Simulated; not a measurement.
`CO[SiH2]P` + NH₃ → `N[SiH2]P` + CH₃OH  (ligand exchange at the Si–O bond)

Program: an electronic-structure code. Geometries: PBE0-D4/def2-TZVP. ΔE: electronic, gas phase. CCSD(T)/CBS is the MP2 limit (def2-TZVPP, def2-QZVPP) plus CCSD(T) − MP2 in def2-TZVPP, frozen cores. This one scheme is used for every species. DFT in def2-TZVPP. B3LYP here is the variant with VWN-RPA as its local correlation; programs differ in this. One conformer a species, not always the lowest.

`CO[SiH2]P`:

Cartesian coordinates in Å:
```
C 1.831 0.310 0.326
O 0.939 -0.769 0.160
Si -0.518 -0.619 -0.582
P -1.836 0.831 0.539
H 1.382 1.116 0.917
H 2.714 -0.057 0.853
H 2.147 0.720 -0.640
H -1.066 -1.993 -0.656
H -0.360 -0.052 -1.954
H -2.341 -0.150 1.433
H -2.894 0.663 -0.395
```

NH₃:

```xyz
4

N     0.063   -0.275    0.005
H    -0.103    0.090    0.935
H     0.810    0.275   -0.401
H    -0.771   -0.091   -0.539
```

`N[SiH2]P`:

Cartesian coordinates in Å:
```
N 1.496 -0.018 -0.486
Si -0.217 0.080 -0.558
P -1.054 -0.963 1.261
H 2.013 0.425 0.256
H 2.034 -0.050 -1.336
H -0.639 -0.655 -1.779
H -0.764 1.467 -0.651
H -0.551 0.035 2.143
H -2.318 -0.320 1.149
```

CH₃OH:

```xyz
6

C    -0.212   -0.051   -0.282
O     0.683   -0.402    0.749
H    -0.439   -0.965   -0.832
H     0.223    0.670   -0.985
H    -1.154    0.358    0.103
H     0.899    0.389    1.247
```

```csv
level,ΔE (kJ/mol),difference from CCSD(T)/CBS
PBE-D4,45.8,-3.6
PBE0-D4,45.3,-4.1
ωB97X-V,48.5,-0.9
ωB97M-V,48.1,-1.3
PBE,43.5,-5.9
r2SCAN,49.0,-0.4
PBE0,43.2,-6.2
B3LYP,47.1,-2.3
HF/def2-TZVPP,49.3,-0.1
MP2/def2-TZVPP,50.7,1.3
CCSD(T)/def2-TZVPP,50.2,0.8
HF/def2-QZVPP,49.8,0.4
MP2/def2-QZVPP,50.4,1.0
HF/CBS(def2),49.9,0.5
MP2/CBS(def2),49.9,0.5
CCSD/CBS(def2),48.6,-0.8
CCSD(T)/CBS,49.4,0
```

Largest T1 diagnostic among the species: 0.012.

The D4 term adds +3.5 kJ/mol with B3LYP and +2.1 kJ/mol with PBE0; it sums over pairs of atoms, weighted by their polarisabilities, and B3LYP, whose exchange is more repulsive, gets the larger term.

CCSD(T)/CBS has its own doubt, a few kJ/mol and more with outer-core shells, so smaller differences from it don't rank the levels.

Wall-clock times of runs on species here (4 to 11 atoms): PBE-D4/def2-TZVPP single point (4 runs), 1.1 to 2.4 s each on 2 to 4 threads; B97M-V/def2-TZVPP single point (3 runs), 1.2 to 8.5 s each on 2 threads; wB97M-V/def2-TZVPP single point (4 runs), 1.9 to 11 s each on 2 to 4 threads; PBE0-D4/def2-TZVP relaxation (4 runs), 2.4 to 28 s each on 2 to 4 threads; CCSD(T)/def2-TZVPP single point (4 runs), 1.6 to 66 s each on 2 to 4 threads; CCSD(T)/def2-QZVPP single point (2 runs), 10 to 87 s each on 2 threads. They ran on various AMD EPYC, Arm Neoverse and Intel Xeon processors (where recorded). Some hosts were shared, so the times are rough. The program was a development build.
